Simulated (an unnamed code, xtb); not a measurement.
One start, two levels: InCl2 (intended: SMILES [Cl][In][Cl]), every atom displaced at random, sigma 0.30 A.

```xyz
3

In     0.0782     0.8882    -0.0840
Cl    -0.7967     0.6642    -1.7220
Cl     0.7184    -1.5525     1.8059
```
Charge 0, spin multiplicity 2.

With GFN2-xTB (xtb 6.7.1) the first stationary point (minimum) lies 70.2 kcal/mol below the start; the intended bonds are there; point group C2v.

Task: What does CAM-B3LYP/def2-TZVP with def2 ECPs, unrestricted (unnamed code) give from the same start?

Result: The same connectivity: the first stationary point (minimum) lies 93.5 kcal/mol below the start; the intended bonds are there; point group C2v.
Bonds (Å): In1–Cl2 2.354, In1–Cl3 2.354; angles (°): Cl2–In1–Cl3 119.6. Spin–orbit coupling is left out, which matters for heavy atoms.
GFN2-xTB: This xTB method has no spin polarisation; the multiplicity only sets the occupations.
CAM-B3LYP: <S²> = 0.76. Bonds are judged by distance (1.2 times the sum of covalent radii, 1.32 for bridging hydrogen, 1.5 where pieces are held stiffly; atoms across a flat four-ring of two O, N, S or halogen bridges, and doubly bridged s-block atoms, are not joined).
